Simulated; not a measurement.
Calculated with an electronic-structure code (gas phase, PBE0-D4/def2-TZVP geometries, no zero-point term in ΔE). CBS: MP2 limit from def2 TZ/QZ plus the TZ coupled-cluster correction, frozen cores. This one scheme is used for every species. DFT in def2-TZVPP. B3LYP here is the variant with VWN-RPA as its local correlation; programs differ in this. def2 core potentials past Kr. For In outer-core shells are correlated without core-valence functions, which leaves a few kJ/mol of doubt a bond. Each species was taken in one conformer, which may not be the lowest.

Reaction (ligand exchange at the In–C bond): `C[CH2][In]([F])[SH]` + H–F → `[F][In]([F])[SH]` + `CC`

```csv
level,ΔE (kJ/mol),difference from CCSD(T)/CBS
LDA (SPW92),-50.4,7.1
revPBE-D4,-64.3,-6.8
B97M-V,-83.3,-25.8
r2SCAN0-D4,-65.5,-8.0
CAM-B3LYP-D4,-73.6,-16.1
BLYP,-80.6,-23.1
r2SCAN,-72.5,-15.0
PBE0,-64.5,-7.0
B3LYP,-76.5,-19.0
BHLYP,-78.4,-20.9
RPA@PBE/def2-TZVPP,-58.5,-1.0
CCSD(T)/def2-SVP,-80.2,-22.7
CCSD/def2-TZVPP,-59.6,-2.1
MP2/def2-QZVPP,-51.6,5.9
HF/CBS(def2),-93.7,-36.2
MP2/CBS(def2),-51.0,6.5
CCSD(T)/CBS,-57.5,0
```

Largest T1 diagnostic among the species: 0.016.

At CCSD(T), def2-SVP lies −22.7 kJ/mol from the extrapolated value and def2-TZVPP +0.6 kJ/mol. Leaving LDA and LC-ωPBE aside and taking each functional with its dispersion term where it has one, the values, not all of them listed here, spread over 23.8 kJ/mol, from B97M-V to HSE06-D4. LDA lies +16.9 kJ/mol from PBE without D4.

CCSD(T)/CBS has its own doubt, a few kJ/mol and more with outer-core shells, so smaller differences from it don't rank the levels.

Wall times of runs on species here (2 to 11 atoms): revPBE-D4/def2-TZVPP single point (4 runs), 0.15 to 4.5 s each on 2 to 4 threads; LC-wPBE/def2-TZVPP single point, 1.1 s on 4 threads; PBE0-D4/def2-TZVP relaxation (4 runs), 0.76 s to 4.1 min each on 2 to 4 threads; CCSD(T)/def2-QZVPP single point (2 runs), 0.75 s to 4.8 min each on 2 threads. The processor was Arm Neoverse V2 (where recorded). Some hosts were shared, and the program was a development build.
